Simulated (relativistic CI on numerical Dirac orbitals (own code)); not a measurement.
## Line list: Electric-dipole lines, Ts¹¹⁴⁺

These numbers are calculated, not measured: Dirac-Coulomb-Breit CI, orbitals from a KLI potential per configuration, model QED, unscaled Slater integrals (own radial code, finite nucleus).

CI space (outside the closed core 1s2): 2s, 2p, 3s, 3p, 3d, 4s, 4p, 4d, 4f, 5s, 5p, 5d, 5f, 5g. Levels of other configurations are missing.

```csv
λ vac (Å),Lower,Upper,A (s⁻¹),E lower (eV),E upper (eV)
0.2464,2p 2P°_1/2 [2],4d 2D_3/2 [12],4.97e+15,174.9,50492.4
0.3027,2p 2P°_1/2 [2],3d 2D_3/2 [7],1.22e+16,174.9,41130.5
0.3119,2p 2P°_3/2 [3],5d 2D_5/2 [21],1.66e+15,15273.0,55030.3
0.3386,2s 2S_1/2 [1],3p 2P°_1/2 [5],7.93e+15,0.0,36621.2
0.3483,2p 2P°_3/2 [3],4d 2D_5/2 [14],3.62e+15,15273.0,50874.8
0.4635,2p 2P°_3/2 [3],3d 2D_5/2 [8],1.09e+16,15273.0,42023.1
0.4795,2p 2P°_3/2 [3],3d 2D_3/2 [7],1.79e+15,15273.0,41130.5
0.5814,2p 2P°_3/2 [3],3s 2S_1/2 [4],3.04e+15,15273.0,36599.8
0.8118,2s 2S_1/2 [1],2p 2P°_3/2 [3],1.67e+15,0.0,15273.0
0.8920,3p 2P°_3/2 [6],5d 2D_5/2 [21],6.12e+14,41130.1,55030.3
0.8920,3d 2D_3/2 [7],5f 2F°_5/2 [20],8.59e+14,41130.5,55029.7
0.8938,3p 2P°_1/2 [5],4d 2D_3/2 [12],6.00e+14,36621.2,50492.4
0.9467,3d 2D_5/2 [8],5f 2F°_7/2 [23],7.98e+14,42023.1,55120.2
1.0299,3s 2S_1/2 [4],4p 2P°_1/2 [10],9.77e+14,36599.8,48637.8
1.2723,3p 2P°_3/2 [6],4d 2D_5/2 [14],1.19e+15,41130.1,50874.8
1.2725,3d 2D_3/2 [7],4f 2F°_5/2 [13],2.45e+15,41130.5,50873.8
1.3243,3p 2P°_3/2 [6],4d 2D_3/2 [12],2.28e+14,41130.1,50492.4
1.3737,3d 2D_5/2 [8],4f 2F°_7/2 [15],2.39e+15,42023.1,51049.0
1.4009,3d 2D_5/2 [8],4f 2F°_5/2 [13],1.54e+14,42023.1,50873.8
1.6515,3d 2D_3/2 [7],4p 2P°_1/2 [10],3.18e+14,41130.5,48637.8
1.6526,3p 2P°_3/2 [6],4s 2S_1/2 [9],8.07e+14,41130.1,48632.2
2.3504,4s 2S_1/2 [9],5p 2P°_1/2 [17],2.12e+14,48632.2,53907.2
2.7318,4p 2P°_3/2 [11],5d 2D_5/2 [21],2.39e+14,50491.7,55030.3
2.7326,4d 2D_3/2 [12],5f 2F°_5/2 [20],4.30e+14,50492.4,55029.7
2.7368,3s 2S_1/2 [4],3p 2P°_3/2 [6],2.74e+14,36599.8,41130.1
2.7495,3p 2P°_1/2 [5],3d 2D_3/2 [7],1.99e+14,36621.2,41130.5
2.8552,4p 2P°_3/2 [11],5d 2D_3/2 [19],4.94e+13,50491.7,54834.2
2.9198,4f 2F°_5/2 [13],5g 2G_7/2 [22],7.45e+14,50873.8,55120.0
2.9204,4d 2D_5/2 [14],5f 2F°_7/2 [23],4.52e+14,50874.8,55120.2
3.0068,4f 2F°_7/2 [15],5g 2G_9/2 [24],7.42e+14,51049.0,55172.5
3.0455,4f 2F°_7/2 [15],5g 2G_7/2 [22],2.58e+13,51049.0,55120.0
3.1318,4d 2D_5/2 [14],5p 2P°_3/2 [18],5.33e+13,50874.8,54833.6
3.6308,4d 2D_3/2 [12],5p 2P°_1/2 [17],1.47e+14,50492.4,53907.2
3.6323,4p 2P°_3/2 [11],5s 2S_1/2 [16],2.59e+14,50491.7,53905.0
6.6678,4s 2S_1/2 [9],4p 2P°_3/2 [11],6.57e+13,48632.2,50491.7
6.6850,4p 2P°_1/2 [10],4d 2D_3/2 [12],5.90e+13,48637.8,50492.4
13.352,5s 2S_1/2 [16],5p 2P°_3/2 [18],2.09e+13,53905.0,54833.6
13.376,5p 2P°_1/2 [17],5d 2D_3/2 [19],2.01e+13,53907.2,54834.2
13.883,3p 2P°_3/2 [6],3d 2D_5/2 [8],2.14e+12,41130.1,42023.1
32.362,4p 2P°_3/2 [11],4d 2D_5/2 [14],7.26e+11,50491.7,50874.8
32.516,4d 2D_3/2 [12],4f 2F°_5/2 [13],4.28e+11,50492.4,50873.8
63.061,5p 2P°_3/2 [18],5d 2D_5/2 [21],2.70e+11,54833.6,55030.3
63.399,5d 2D_3/2 [19],5f 2F°_5/2 [20],2.07e+11,54834.2,55029.7
71.181,4d 2D_5/2 [14],4f 2F°_7/2 [15],4.43e+10,50874.8,51049.0
137.84,5d 2D_5/2 [21],5f 2F°_7/2 [23],2.18e+10,55030.3,55120.2
```

Terms are leading LS components. Brackets give the number of a level in order of energy, since labels repeat. The list gives strong lines, with weight on those to low levels, without lines whose two gauges differ by over a factor of 2.5. Levels whose partners in the same complex of configurations lie outside the list can be far off, and so can their lines. Rates are taken at the computed energies, electric ones in the length gauge.

At this charge energies of transitions that change n are usually good to better than 1 %, and those within a shell (Δn = 0) to a few per cent.

Run time: the calculation behind this needed 1.5 s of wall time on one thread (processor not recorded).
